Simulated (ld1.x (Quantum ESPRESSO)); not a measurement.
**astatine: excitation energies, all-electron against TM**

astatine, norm-conserving Troullier–Martins (Kleinman–Bylander form), made with ld1.x (Quantum ESPRESSO) 7.5 (LDA (PZ), scalar-relativistic). Core [Xe] 4f14, reference 5d10 6s1.5 6p5.5. Waves: 6p (bound): rc 1.65 bohr; 5d (bound): rc 1.90 bohr; 5f channel at 0.05 Ry: rc 1.85 bohr; 6s (bound): rc 1.40 bohr. Local part: the s channel. Core correction: Bessel-smoothed model core, default radius (core density twice the valence density).

Energies are relative to the spin-unpolarised reference configuration 5d10 6s1.5 6p5.5; without spin polarisation the order of configurations can differ from experiment. Spin-polarised rows fill each open shell by Hund’s rule, majority spin first.

```json
{"valence configuration": "5d10 6s2 6p5", "charge": "0", "ΔE all-electron (eV)": "-6.447", "error AE − PS (meV)": "+0.8"}
{"valence configuration": "5d10 6s2 6p4", "charge": "+1", "ΔE all-electron (eV)": "4.245", "error AE − PS (meV)": "-5.0"}
{"valence configuration": "5d10 6s2 6p3", "charge": "+2", "ΔE all-electron (eV)": "23.207", "error AE − PS (meV)": "-8.1"}
{"valence configuration": "5d10 6s2 6p2", "charge": "+3", "ΔE all-electron (eV)": "51.162", "error AE − PS (meV)": "-6.2"}
{"valence configuration": "5d10 6s2 6p1", "charge": "+4", "ΔE all-electron (eV)": "88.684", "error AE − PS (meV)": "+0.1"}
{"valence configuration": "5d10 6s1 6p6", "charge": "0", "ΔE all-electron (eV)": "6.534", "error AE − PS (meV)": "-1.3"}
{"valence configuration": "5d10 6s1 6p5", "charge": "+1", "ΔE all-electron (eV)": "17.885", "error AE − PS (meV)": "-0.9"}
{"valence configuration": "5d10 6s1.5 6p5.5 (spin-polarised)", "charge": "0", "ΔE all-electron (eV)": "-0.118", "error AE − PS (meV)": "+0.1"}
{"valence configuration": "5d10 6s2 6p5 (spin-polarised)", "charge": "0", "ΔE all-electron (eV)": "-6.558", "error AE − PS (meV)": "+1.0"}
```

Levels in the configuration 5d10 6s2 6p5 (spin-polarised):

```json
{"level": "5d up", "all-electron (eV)": "-39.778", "pseudo (eV)": "-39.779"}
{"level": "6s up", "all-electron (eV)": "-19.856", "pseudo (eV)": "-19.859"}
{"level": "6p up", "all-electron (eV)": "-7.059", "pseudo (eV)": "-7.062"}
{"level": "5d down", "all-electron (eV)": "-39.662", "pseudo (eV)": "-39.655"}
{"level": "6s down", "all-electron (eV)": "-19.437", "pseudo (eV)": "-19.437"}
{"level": "6p down", "all-electron (eV)": "-6.618", "pseudo (eV)": "-6.620"}
```

The run behind this needed 3 s of wall time on one thread (processor not recorded).
